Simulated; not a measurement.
Consider the redistribution: `[CH3][In]([NH2])[NH2]` + `COB(F)Cl` → `C[O][In]([CH3])[NH2]` + `NB(F)Cl`.

Program: an electronic-structure code. Geometries: PBE0-D4/def2-TZVP. ΔE: electronic, gas phase. CCSD(T)/CBS is the MP2 limit (def2-TZVPP, def2-QZVPP) plus CCSD(T) − MP2 in def2-TZVPP, frozen cores. DFT in def2-TZVPP. B3LYP here is the variant with VWN-RPA as its local correlation; programs differ in this. def2 core potentials past Kr. For In outer-core shells are correlated without core-valence functions, which leaves a few kJ/mol of doubt a bond. Each species was taken in one conformer, which may not be the lowest.

| level | ΔE (kcal/mol) | difference from CCSD(T)/CBS |
| --- | --- | --- |
| LDA (SPW92) | -1.1 | -0.1 |
| PBE-D4 | -2.4 | -1.4 |
| PBE0-D4 | -1.7 | -0.7 |
| r2SCANh-D4 | -1.8 | -0.8 |
| r2SCAN0-D4 | -1.4 | -0.4 |
| CAM-B3LYP-D4 | -1.4 | -0.4 |
| PBE | -2.3 | -1.3 |
| revPBE | -2.7 | -1.7 |
| PBE0 | -1.6 | -0.6 |
| B3LYP | -1.9 | -0.9 |
| r2SCANh | -1.8 | -0.8 |
| LC-ωPBE | -1.5 | -0.5 |
| RPA@PBE/def2-TZVPP | -0.8 | 0.2 |
| HF/def2-SVP | -2.2 | -1.2 |
| CCSD/def2-TZVPP | -0.6 | 0.4 |
| SCS-MP2/def2-QZVPP | -0.9 | 0.1 |
| CCSD(T)/CBS | -1.0 | 0 |

Problem. What do rigid-rotor, harmonic-oscillator terms from PBE0-D4/def2-TZVP frequencies (298.15 K, 1 bar) make of the CCSD(T)/CBS value? (Estimate.)

Solution. The program gave: ΔZPE = +0.4 kcal/mol, ΔH = -0.8 kcal/mol, ΔS = -5 J/(mol·K), ΔG = -0.4 kcal/mol. Modes under 50 cm⁻¹ make the entropy rough.

Largest T1 diagnostic among the species: 0.015.

Leaving LDA and LC-ωPBE aside and taking each functional with its dispersion term where it has one, the values, not all of them listed here, spread over 1.8 kcal/mol, from revPBE-D4 to PBE-QIDH. LDA lies +1.3 kcal/mol from PBE without D4. From BLYP to BHLYP (50 % exact exchange), in def2-TZVPP and without D4, ΔE moves by +1.2 kcal/mol.

CCSD(T)/CBS has its own doubt, a few kJ/mol and more with outer-core shells, so smaller differences from it don't rank the levels.

Wall times of runs on species here (6 to 13 atoms): revPBE-D4/def2-TZVPP single point (4 runs), 2 to 12 s each on 2 to 4 threads, plus one NVIDIA H100 GPU for one of the runs; PBE0-D4/def2-TZVP vibrational analysis (4 runs), 89 s to 3.9 min each on 2 to 4 threads, plus one NVIDIA H100 GPU for one of the runs. The processor was AMD EPYC 7R13 (where recorded). Some hosts and some GPUs were shared, and the program was a development build.
